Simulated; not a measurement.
Reactions of BH₇O₃Si₂, SMILES `OB(O[SiH3])O[SiH3]`.

Calculated with an electronic-structure code (gas phase, PBE0-D4/def2-TZVP geometries, no zero-point term in ΔE). CBS: MP2 limit from def2 TZ/QZ plus the TZ coupled-cluster correction, frozen cores. This one scheme is used for every species. DFT in def2-TZVPP. Elements past krypton have def2 core potentials. For Br, In, Sc, Se outer-core shells are correlated without core-valence functions, which leaves a few kJ/mol of doubt a bond. Scalar relativity is left out up to krypton. One conformer a species, not always the lowest.

| reaction | PBE0-D4 (kJ/mol) | CCSD(T)/CBS(def2) (kJ/mol) |
| --- | --- | --- |
| `OB(O[SiH3])O[SiH3]` + `[OH][In]([OH])[Cl]` → `[OH][In]([Cl])[O][SiH3]` + `OB(O)O[SiH3]` | -19 | -24 |
| `OB(O[SiH3])O[SiH3]` + `NC[SeH]` → `NC[Se][SiH3]` + `OB(O)O[SiH3]` | -3 | 6 |
| `OB(O[SiH3])O[SiH3]` + `CC[SiH2]Br` → `CCB(O)O[SiH3]` + `[SiH3]O[SiH2]Br` | 3 | -4 |
| `OB(O[SiH3])O[SiH3]` + `C=[C](Cl)[AlH][F]` → `O[B](O[SiH3])[AlH][F]` + `C=C(Cl)O[SiH3]` | 215 | 233 |
| `OB(O[SiH3])O[SiH3]` + `F[Si]Br` → `OB(F)O[SiH3]` + `[SiH3]O[Si]Br` | -13 | -13 |
| `OB(O[SiH3])O[SiH3]` + `OCS` → `[SiH3]OCS` + `OB(O)O[SiH3]` | -11 | -11 |
| `OB(O[SiH3])O[SiH3]` + `[OH][Al]([OH])[O][SiH3]` → `[OH][Al]([O][SiH3])[O][SiH3]` + `OB(O)O[SiH3]` | -30 | -31 |
| `OB(O[SiH3])O[SiH3]` + `[CH3][Al]([OH])[SiH3]` → `[CH3][Al]([SiH3])[O][SiH3]` + `OB(O)O[SiH3]` | -31 | -32 |
| `OB(O[SiH3])O[SiH3]` + `[F][Sc]([F])[Cl]` → `OB(Cl)O[SiH3]` + `[F][Sc]([F])[O][SiH3]` | 52 | 45 |
| `OB(O[SiH3])O[SiH3]` + `C[O][Zn][O][SiH3]` → `[SiH3]OB(O[SiH3])O[SiH3]` + `C[O][Zn][OH]` | 6 | 4 |

Largest T1 diagnostic: 0.017, for `C[O][Zn][OH]`.

Wall times of runs on species here (3 to 16 atoms): PBE0-D4/def2-TZVPP single point (27 runs), 0.9 to 22 s each on 2 to 8 threads, plus one NVIDIA H100 GPU for 4 of the runs; PBE0-D4/def2-TZVP vibrational analysis (22 runs), 11 s to 4.5 min each on 2 to 8 threads, plus one NVIDIA H100 GPU for 3 of the runs. They ran on various AMD EPYC, Arm Neoverse and Intel Xeon processors (where recorded). Some hosts and some GPUs were shared, and the program was a development build.
